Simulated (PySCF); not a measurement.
PySCF input (PW6B95/def2-TZVPD):

```python
from pyscf import gto, scf, dft

mol = gto.M(
    atom='''
    Bi    0.20241205    0.09192565    0.07165577
    F    -1.09530629    0.66388195   -1.26837122
    F    -0.77138265   -1.51164069    0.60754579
    ''',
    basis='def2-tzvpd',
    ecp='def2-tzvp',
    charge=1,
    spin=0,
    verbose=4,
)

mf = dft.RKS(mol, xc='pw6b95').density_fit(auxbasis='def2-universal-jkfit')
mf.grids.level = 3
mf.conv_tol = 1e-9
mf.max_cycle = 100
mf.max_memory = 1500
mf.kernel()
if not mf.converged:
    mf = mf.newton()
    mf.kernel(mf.make_rdm1())
mf.analyze()
```

From its output:

```
macro= 88  E= -414.452669841913  delta_E= -1.48556e-06  |g|= 0.00370193  2 KF 6 JK
macro= 89  E= -414.452668554956  delta_E= 1.28696e-06  |g|= 0.0130468  2 KF 5 JK
macro= 90  E= -414.452667901232  delta_E= 6.53725e-07  |g|= 0.0058896  2 KF 7 JK
macro= 91  E= -414.452668328114  delta_E= -4.26883e-07  |g|= 0.00631026  2 KF 5 JK
macro= 92  E= -414.452672237379  delta_E= -3.90926e-06  |g|= 0.0043575  2 KF 6 JK
macro= 93  E= -414.452668688628  delta_E= 3.54875e-06  |g|= 0.0259046  2 KF 5 JK
macro= 94  E= -414.452667545306  delta_E= 1.14332e-06  |g|= 0.00834829  2 KF 6 JK
macro= 95  E= -414.452668550162  delta_E= -1.00486e-06  |g|= 0.0091038  2 KF 5 JK
macro= 96  E= -414.452662630173  delta_E= 5.91999e-06  |g|= 0.00366874  2 KF 6 JK
macro= 97  E= -414.452667606224  delta_E= -4.97605e-06  |g|= 0.0280169  2 KF 5 JK
macro= 98  E= -414.45266825988  delta_E= -6.53656e-07  |g|= 0.00775059  2 KF 5 JK
macro= 99  E= -414.452669274094  delta_E= -1.01421e-06  |g|= 0.00457647  2 KF 6 JK
Canonicalize SCF orbitals
macro X = 100  E=-414.452669274094  |g|= 0.00457647  total 204 KF 677 JK
SCF not converged.
SCF energy = -414.452669274094
**** SCF Summaries ****
Total Energy =                        -414.452669274094490
Nuclear Repulsion Energy =             127.111113300075488
One-electron Energy =                 -895.162901884311395
Two-electron Energy =                  353.599119310141418
Two-electron Coulomb Energy =          391.811980281981675
```

Convergence was not reached.
